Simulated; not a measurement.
The numbers below are computed, except where a source is named.
Question: These are the eigenvalues of the occupied orbitals of an atom or ion with whole-number occupations (hartree). Code: a radial shooting solver on a logarithmic mesh with Libxc functionals. Model: scalar-relativistic Kohn-Sham, SCAN, spin-polarised, spherical densities, finite nucleus; meta-GGA in the generalised Kohn-Sham scheme; Fermi nuclear charge, rms radius of each element as measured or else 0.836 A^(1/3) + 0.57 fm.

1s up: -5798.470
1s down: -5798.458
2s up: -1250.512
2s down: -1250.337
2p up: -1019.878
2p down: -1019.701
3s up: -427.6792
3s down: -427.5691
3p up: -364.3347
3p down: -364.2067
3d up: -320.2006
3d down: -319.9985
4s up: -201.1061
4s down: -200.4000
4p up: -178.0151
4p down: -177.3251
4d up: -160.3219

Which element is it, and in what charge state? The configuration may be excited. Open shells, if any, are filled with parallel spins first.

Answer: Z = 103, lawrencium, charge +64: Lr64+ in [Kr] 4d3. The list shows which subshells hold electrons but not how many an open one holds; the 1s level, -5798.5 hartree, gives Z - s = 107.7 by -(Z - s)^2/2, which with screening and relativity narrows Z to a few neighbours, and the depths of the outer levels then fix element, charge and occupations together.

Time and hardware: the run behind this took 0.21 s of wall time on one thread (processor not recorded).
